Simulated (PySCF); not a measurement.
Isomers of C4H11NSSi, mass 133.038 u with the commonest isotopes. Level of theory: CAM-B3LYP/def2-SVPD in PySCF (dipole) on a GFN2-xTB geometry, gas phase. One conformer each, none proved a minimum here; rigid rotors.

Question: Order these by out-of-plane moment Σ m c² = (Ia + Ib − Ic)/2, smallest first.
A. `[CH3:1][S:2][Si@@H:3]1[CH2:4][CH2:5][CH2:6][NH:7]1` with C1–S2–Si3–C4 -84°, S2–Si3–C4–C5 -143°, Si3–C4–C5–C6 41°, C4–C5–C6–N7 -40°, C5–C6–N7–Si3 20°
B. `[SH:1][SiH2:2][N:3]1[CH2:4][CH2:5][CH2:6][CH2:7]1` with H–S1–Si2–N3 48°, S1–Si2–N3–C4 45°, Si2–N3–C4–C5 104°, N3–C4–C5–C6 23°, C4–C5–C6–C7 2°, C5–C6–C7–N3 -26°
C. `[CH3:1][NH:2][Si@@H:3]1[CH2:4][C@H:5]([CH3:6])[S:7]1` with C1–N2–Si3–C4 -95°, N2–Si3–C4–C5 -117°, Si3–C4–C5–C6 130°, C4–C5–S7–Si3 -8°, N2–Si3–S7–C5 122°

Answer: A (28.01 u·Å²), B (31.99 u·Å²), C (46.29 u·Å²).

Question: Order these by rotational constant A, largest first.
A. `[SH:1][SiH2:2][N:3]1[CH2:4][CH2:5][CH2:6][CH2:7]1` with H–S1–Si2–N3 48°, S1–Si2–N3–C4 45°, Si2–N3–C4–C5 104°, N3–C4–C5–C6 23°, C4–C5–C6–C7 2°, C5–C6–C7–N3 -26°
B. `[CH3:1][NH:2][Si@@H:3]1[CH2:4][C@H:5]([CH3:6])[S:7]1` with C1–N2–Si3–C4 -95°, N2–Si3–C4–C5 -117°, Si3–C4–C5–C6 130°, C4–C5–S7–Si3 -8°, N2–Si3–S7–C5 122°
C. `[CH3:1][S:2][Si@@H:3]1[CH2:4][CH2:5][CH2:6][NH:7]1` with C1–S2–Si3–C4 -84°, S2–Si3–C4–C5 -143°, Si3–C4–C5–C6 41°, C4–C5–C6–N7 -40°, C5–C6–N7–Si3 20°

Answer: C (4180 MHz), A (3898 MHz), B (3476 MHz).

```
               SMILES  point group  Ia (u·Å²)  Ib (u·Å²)  Ic (u·Å²)      κ  μa (D)  μb (D)  μc (D)
      CS[Si@@H]1CCCN1           C1     120.91     486.77     551.66  -0.93    0.69    0.88    0.25
       S[SiH2]N1CCCC1           C1     129.64     486.38     552.03  -0.92    2.31    0.18    0.35
CN[Si@@H]1C[C@H](C)S1           C1     145.37     469.96     522.76  -0.91    1.59    1.60    0.18
```

Run times: 3 timed runs behind this (TDDFT CAM-B3LYP/def2-SVPD; inputs of 18 atoms) took 81 s to 1.9 min of wall time each, on one thread of Arm Neoverse N1 or Arm Neoverse V1 (where recorded). Some hosts were shared with other jobs, which can slow a run.
